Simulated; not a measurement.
cis-Ni(NH3)2(tfac)2 (C₁₀H₁₄F₆N₂NiO₄): single points at one geometry.

```yaml
crystal:
  periodic: [false, false, false]
  atoms:
    - {symbol: Ni, position_ang: [0.869368, 0.022313, 0.879271]}
    - {symbol: N, position_ang: [0.704874, -0.225216, 2.951796]}
    - {symbol: H, position_ang: [0.998510, -1.179246, 3.202152]}
    - {symbol: H, position_ang: [-0.305929, -0.166032, 3.135333]}
    - {symbol: H, position_ang: [1.169997, 0.440044, 3.582409]}
    - {symbol: N, position_ang: [2.930483, 0.405934, 0.755702]}
    - {symbol: H, position_ang: [3.618421, -0.077908, 1.346630]}
    - {symbol: H, position_ang: [3.030703, 1.420560, 0.902979]}
    - {symbol: H, position_ang: [3.184783, 0.224341, -0.224653]}
    - {symbol: O, position_ang: [-1.158914, -0.200022, 0.781379]}
    - {symbol: C, position_ang: [-1.912298, 0.711043, 0.312068]}
    - {symbol: C, position_ang: [-3.260449, 0.265156, -0.212354]}
    - {symbol: C, position_ang: [-1.569876, 2.091798, 0.210498]}
    - {symbol: C, position_ang: [-0.332134, 2.630749, 0.586493]}
    - {symbol: C, position_ang: [-0.129355, 4.154118, 0.472373]}
    - {symbol: F, position_ang: [0.128338, 4.682762, 1.693600]}
    - {symbol: F, position_ang: [-1.200209, 4.807181, -0.033986]}
    - {symbol: F, position_ang: [0.930828, 4.430258, -0.319659]}
    - {symbol: O, position_ang: [0.697977, 2.032900, 1.037214]}
    - {symbol: H, position_ang: [-3.605781, -0.628042, 0.341660]}
    - {symbol: H, position_ang: [-3.127535, -0.028074, -1.275822]}
    - {symbol: H, position_ang: [-4.024342, 1.064628, -0.172270]}
    - {symbol: H, position_ang: [-2.323143, 2.780638, -0.190130]}
    - {symbol: O, position_ang: [1.085753, -1.995748, 0.805943]}
    - {symbol: C, position_ang: [0.697809, -2.697878, -0.180967]}
    - {symbol: C, position_ang: [0.554841, -4.186191, 0.070046]}
    - {symbol: C, position_ang: [0.362482, -2.193044, -1.469935]}
    - {symbol: C, position_ang: [0.438477, -0.839239, -1.835162]}
    - {symbol: C, position_ang: [-0.071940, -0.437196, -3.234010]}
    - {symbol: F, position_ang: [-1.242196, 0.243899, -3.109023]}
    - {symbol: F, position_ang: [-0.306996, -1.493112, -4.049016]}
    - {symbol: F, position_ang: [0.804720, 0.374005, -3.857485]}
    - {symbol: O, position_ang: [0.838269, 0.154212, -1.151797]}
    - {symbol: H, position_ang: [-0.408474, -4.371053, 0.592113]}
    - {symbol: H, position_ang: [1.362068, -4.531561, 0.744717]}
    - {symbol: H, position_ang: [0.560323, -4.782236, -0.861623]}
    - {symbol: H, position_ang: [0.010527, -2.904790, -2.226485]}
basis:
  gaussian: {orbitals: def2-TZVP, fitting: {mean_field: def2-universal-jkfit}, initial_orbitals: start.molden}
magnetization: {spin_polarized: true, initial_magnetization: 2}
hamiltonian: {xc: pbe0, dispersion: d4}
scf: {omitted_lower_state_checks: [starts]}
output: {forces: true, orbitals: {seedname: orbitals}}
```

The file start.molden holds the orbitals of an earlier run on this structure, at another level or in another basis.

```sh
$ dft run in.yaml --threads 2 --pin off --events-out ev --progress --plain --max-ram 22528MiB --backend cuda --devices 0, --max-vram 18GiB
```

It prints (some lines left out):

```
Functional definition: PBE0
2190 factors; integrals over basis functions are off by at most 1.6e0 eV
mean field evaluation 1: about -79066.1027 eV, gradient 2.8e2 eV
mean field evaluation 2: about -79084.5080 eV, gradient 1.6e1 eV
mean field evaluation 4: about -79085.3001 eV, gradient 5.5e-3 eV
mean field evaluation 8: about -79085.2931 eV, gradient 1.2e-5 eV
mean field -79085.29314869 eV, -2906.3309172772 hartree, gradient 1.2e-5 eV, S^2 2.004944; 0 other end points of the search recorded, 0 dependent functions left out
reference -79085.29319938 eV, -2906.3309191402 hartree; 102, 100 occupied and 709, 711 virtual orbitals, 2190 factors
Total energy: -79086.44267108 eV, -2906.3731614461 hartree
Atom 0 at     0.869368     0.022313     0.879271 Å, force     0.000558    -0.013320     0.029158 eV/Å
Atom 1 at     0.704874    -0.225216     2.951796 Å, force    -0.142341    -0.169378     0.810590 eV/Å
Atom 2 at     0.998510    -1.179246     3.202152 Å, force    -0.155275     0.587148    -0.163953 eV/Å
Atom 3 at    -0.305929    -0.166032     3.135333 Å, force     0.595129    -0.021655    -0.142568 eV/Å
Atom 4 at     1.169997     0.440044     3.582409 Å, force    -0.275700    -0.401309    -0.420566 eV/Å
Atom 5 at     2.930483     0.405934     0.755702 Å, force     0.791438     0.235468    -0.128959 eV/Å
Atom 6 at     3.618421    -0.077908     1.346630 Å, force    -0.461877     0.288588    -0.357384 eV/Å
Atom 7 at     3.030703     1.420560     0.902979 Å, force    -0.072324    -0.611821    -0.071819 eV/Å
Atom 8 at     3.184783     0.224341    -0.224653 Å, force    -0.184483     0.093981     0.576242 eV/Å
Atom 9 at    -1.158914    -0.200022     0.781379 Å, force    -0.794506     0.995711    -0.440052 eV/Å
Atom 10 at    -1.912298     0.711043     0.312068 Å, force     0.503866    -0.486067     0.248338 eV/Å
Atom 11 at    -3.260449     0.265156    -0.212354 Å, force    -0.109116    -0.048000    -0.051662 eV/Å
Atom 12 at    -1.569876     2.091798     0.210498 Å, force     0.226115     0.217945     0.060930 eV/Å
Atom 13 at    -0.332134     2.630749     0.586493 Å, force     0.162965    -0.719002     0.175854 eV/Å
Atom 14 at    -0.129355     4.154118     0.472373 Å, force     0.066457     0.369007    -0.029900 eV/Å
Atom 15 at     0.128338     4.682762     1.693600 Å, force    -0.162141    -0.249574    -0.736109 eV/Å
Atom 16 at    -1.200209     4.807181    -0.033986 Å, force     0.704241    -0.341210     0.319747 eV/Å
Atom 17 at     0.930828     4.430258    -0.319659 Å, force    -0.655638    -0.096029     0.472702 eV/Å
Atom 18 at     0.697977     2.032900     1.037214 Å, force    -1.019403     0.639827    -0.431416 eV/Å
Atom 19 at    -3.605781    -0.628042     0.341660 Å, force     0.184171     0.454627    -0.249358 eV/Å
Atom 20 at    -3.127535    -0.028074    -1.275822 Å, force    -0.059957     0.149273     0.512564 eV/Å
Atom 21 at    -4.024342     1.064628    -0.172270 Å, force     0.397001    -0.370371    -0.004124 eV/Å
Atom 22 at    -2.323143     2.780638    -0.190130 Å, force     0.396198    -0.393060     0.210943 eV/Å
Atom 23 at     1.085753    -1.995748     0.805943 Å, force    -0.369031    -0.713411    -1.037440 eV/Å
Atom 24 at     0.697809    -2.697878    -0.180967 Å, force     0.168356     0.462234     0.476783 eV/Å
Atom 25 at     0.554841    -4.186191     0.070046 Å, force    -0.014128    -0.155513     0.051479 eV/Å
Atom 26 at     0.362482    -2.193044    -1.469935 Å, force    -0.021026     0.204559    -0.121246 eV/Å
Atom 27 at     0.438477    -0.839239    -1.835162 Å, force     0.238412     0.197266     0.731857 eV/Å
Atom 28 at    -0.071940    -0.437196    -3.234010 Å, force    -0.129726     0.156677    -0.367650 eV/Å
Atom 29 at    -1.242196     0.243899    -3.109023 Å, force     0.737599    -0.446893    -0.149737 eV/Å
Atom 30 at    -0.306996    -1.493112    -4.049016 Å, force     0.126444     0.696026     0.449998 eV/Å
Atom 31 at     0.804720     0.374005    -3.857485 Å, force    -0.552754    -0.504107     0.312115 eV/Å
Atom 32 at     0.838269     0.154212    -1.151797 Å, force    -0.389729    -1.038743    -0.787003 eV/Å
Atom 33 at    -0.408474    -4.371053     0.592113 Å, force     0.452483     0.141322    -0.263690 eV/Å
Atom 34 at     1.362068    -4.531561     0.744717 Å, force    -0.374142     0.196287    -0.350149 eV/Å
Atom 35 at     0.560323    -4.782236    -0.861623 Å, force     0.003735     0.322869     0.435258 eV/Å
Atom 36 at     0.010527    -2.904790    -2.226485 Å, force     0.188130     0.370649     0.430231 eV/Å
Dipole moment:     0.470338    -0.885831     1.065763 e Å
Checks for a lower state left out: starts
```

It took 12 s on 2 threads of AMD EPYC 7R13 on a shared host and a share (18 GiB) of an NVIDIA H100 80GB HBM3, peak host memory 1.7 GiB.

As the first input, with `hamiltonian: {xc: pbe, dispersion: d4}`, `output: {orbitals: {seedname: orbitals}}` (abridged; 7.5 s):

```
Functional definition: PBE
mean field -79084.91973449 eV, -2906.3171945586 hartree, gradient 1.9e-5 eV, S^2 2.006037
Total energy: -79086.23505779 eV, -2906.3655317983 hartree
Checks for a lower state left out: starts
```

The first input with `gaussian: {orbitals: def2-SVP, fitting: {mean_field: def2-universal-jkfit}, initial_orbitals: start.molden}`, `output: {orbitals: {seedname: orbitals}}` (abridged; 9 s):

```
Functional definition: PBE0
mean field -79035.94499658 eV, -2904.5174061368 hartree, gradient 2.4e-5 eV, S^2 2.003838
Total energy: -79037.09451775 eV, -2904.5596502604 hartree
Checks for a lower state left out: starts
```

First input, but with `gaussian: {orbitals: def2-SVP, initial_orbitals: start.molden}`, `correlation: {method: mp2}`, `output: {orbitals: {seedname: orbitals}}` and without the key `hamiltonian` (abridged; 12 s):

```
Functional definition: HF
mean field -78847.09636430 eV, -2897.5773469066 hartree, gradient 3.5e-6 eV, S^2 2.004857
27 core orbitals not correlated: weight in the atoms' cores, before any rotation towards them, 1.000 or more for the frozen orbitals, at most 0.000 for the correlated occupied ones
second order -105.01293059 eV of doubles, -0.00000000 eV of singles
Total energy: -78952.10929489 eV, -2901.4365009255 hartree
Checks for a lower state left out: starts
```

As the first input, with `gaussian: {orbitals: def2-SVP, fitting: {mean_field: def2-universal-jkfit}, initial_orbitals: start.molden}`, `hamiltonian: {xc: {name: LC-wPBE, parameters: {omega: 0.1/bohr}}}`, `output: {orbitals: {seedname: orbitals}}` (abridged; 8.1 s):

```
Functional definition: LC-wPBE
mean field -79042.00427105 eV, -2904.7400803664 hartree, gradient 1.7e-5 eV, S^2 2.004915
Total energy: -79042.00427127 eV, -2904.7400803745 hartree
Checks for a lower state left out: starts
```

Geometry: PBE-D4/def2-SVP.

Correlated methods freeze 27 core orbitals; core or outer-core shells of Ni are correlated, in sets that lack core-valence functions. Single mean-field runs in def2-SVP, def2-TZVP are fitted with def2-universal-jkfit.
